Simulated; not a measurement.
Gd IV, 61 electrons, occupied as [Xe] 4f7.

Method: Dirac Kohn-Sham, LDA (Slater exchange, Perdew-Wang correlation), spin-unpolarised, spherical densities, point nucleus; open shells fill j = l - 1/2 first; computed with a radial shooting solver on a logarithmic mesh with Libxc functionals.

Energy parts (eV):
| part | energy |
|---|---|
| total | -306704.12 |
| kinetic | 334426.89 |
| electron-nucleus | -752168.11 |
| Hartree | 117609.08 |
| exchange-correlation | -6571.98 |

Orbitals (lengths in bohr, moments of r in powers of bohr; <r^-3> diverges for s and p1/2; r(90%) holds 90 % of the orbital's charge):
| orbital | occ. | eigenvalue (eV) | <r^-3> | r(90%) | <r^4> |
|---|---|---|---|---|---|
| 1s1/2 | 2 | -50029.68 | - | 0.0396 | 1.144e-06 |
| 2s1/2 | 2 | -8278.249 | - | 0.144 | 0.0001812 |
| 2p1/2 | 2 | -7864.530 | - | 0.128 | 0.0001120 |
| 2p3/2 | 4 | -7169.466 | 9896 | 0.137 | 0.0001471 |
| 3s1/2 | 2 | -1853.823 | - | 0.359 | 0.007057 |
| 3p1/2 | 2 | -1674.215 | - | 0.351 | 0.006410 |
| 3p3/2 | 4 | -1531.700 | 2096 | 0.370 | 0.007860 |
| 3d3/2 | 4 | -1220.557 | 352.5 | 0.342 | 0.005685 |
| 3d5/2 | 6 | -1189.476 | 313.3 | 0.347 | 0.006056 |
| 4s1/2 | 2 | -392.7793 | - | 0.795 | 0.1741 |
| 4p1/2 | 2 | -322.8945 | - | 0.823 | 0.1980 |
| 4p3/2 | 4 | -291.0204 | 469.4 | 0.866 | 0.2430 |
| 4d3/2 | 4 | -175.7076 | 66.98 | 0.948 | 0.3473 |
| 4d5/2 | 6 | -169.9485 | 58.69 | 0.964 | 0.3710 |
| 5s1/2 | 2 | -74.7800 | - | 1.90 | 5.677 |
| 5p1/2 | 2 | -55.2229 | - | 2.14 | 9.015 |
| 5p3/2 | 4 | -50.6487 | 66.72 | 2.26 | 11.29 |
| 4f5/2 | 6 | -34.2387 | 8.332 | 1.44 | 2.208 |
| 4f7/2 | 1 | -33.4763 | 8.035 | 1.47 | 2.343 |

The highest occupied level is 4f7/2 at -33.476 eV. The density falls to 0.001 e/bohr^3 at r = 3.25 bohr.

Time and hardware: the run behind this took 0.19 s on one thread (processor not recorded).
